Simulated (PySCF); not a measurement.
## SMILES FB[AsH2], AsBFH3: shieldings with and without spin–orbit coupling

Atoms are numbered as in `[F:1][BH:2][AsH2:3]`. Hydrogens are named by the atom that carries them.

Level of theory for the GIAO shieldings: PBE0/pcJ-1 (dyall-v2z on As), no solvent, finite nuclei, PBE0-D3(BJ)/def2-SVP geometry (PySCF integrals, density fitting).

Equivalent atoms are averaged.

Isotropic shieldings, Schrödinger Hamiltonian:
```csv
atoms,σ (ppm)
As3,1817
F1,128.2
B2,25.8
H(B2),24.38
H(As3),28.57
```

Problem. Give the shieldings of the two-component calculation and the changes.

Solution. 
```
 atoms  place against the nearest atom past Zn  scalar change  spin change  σ, full (ppm)
   As3                                  itself              0         +214           2032
    F1                            2 bonds away           -1.6         +4.8          131.4
    B2                                  bonded           -0.4         +3.3           28.6
 H(B2)                            2 bonds away          -0.04        -0.47          23.88
H(As3)                                  bonded          -0.09        +0.88          29.37
```

Scalar change: spin-free X2C less non-relativistic. Spin change: spin–orbit X2C less spin-free X2C; at a heavy nucleus it also holds the spin-dependent field terms, which shield all compounds of the element alike (a few ppm at F already). Among H and C the largest spin change is at H(As3) (bonded): shielded by 0.88 ppm, so its chemical shift falls against a spin-free estimate.

Problem. How much does spin–orbit coupling lower the total energy, and what happens to the HOMO–LUMO gap?

Solution. With screened-nuclear spin–orbit coupling the energy falls by 1.4 eV, nearly all of it in the cores of the heavy atoms; the gap stays at 6.31 eV.

Run times: 3 timed runs behind this (PBE0/pcJ-1 As:dyall-v2z NMR shielding; inputs of 6 atoms) took 10 to 36 s of wall time each, on one thread of Arm Neoverse V1. The hosts were shared with other jobs, which can slow a run.
